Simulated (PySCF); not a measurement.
Here is a job for PySCF.
```python
from pyscf import gto, scf, dft, tdscf

mol = gto.M(
    atom='''
C    -0.000000   -0.000000   -0.733210
N     0.000000    0.000000    0.425228
H     0.000000    0.000000    1.422665
''',
    basis='6-31g',
    charge=0,
    spin=0,
    verbose=4,
)

mf = dft.RKS(mol)
mf.xc = 'pbe0'
mf.kernel()
td = mf.TDA()
td.nstates = 5
td.kernel()
td.analyze()
```

### Question
What HOMO-LUMO gap does PBE0/6-31G, TDA (PySCF) give?

### Answer
9.66 eV

### Question
Predict the total energy from PBE0/6-31G, TDA.

### Answer
-93.2517 Eh

### Question
Estimate the HOMO energy that PBE0/6-31G, TDA returns for this input.

### Answer
-8.61 eV

### Question
What is the computed number of basis functions (PBE0/6-31G, TDA)?

### Answer
20

### Question
Give the nuclear repulsion energy at the level PBE0/6-31G, TDA.

### Answer
24.3722 Eh

### Question
Estimate the dipole moment that PBE0/6-31G, TDA returns for this input.

### Answer
3.00 D
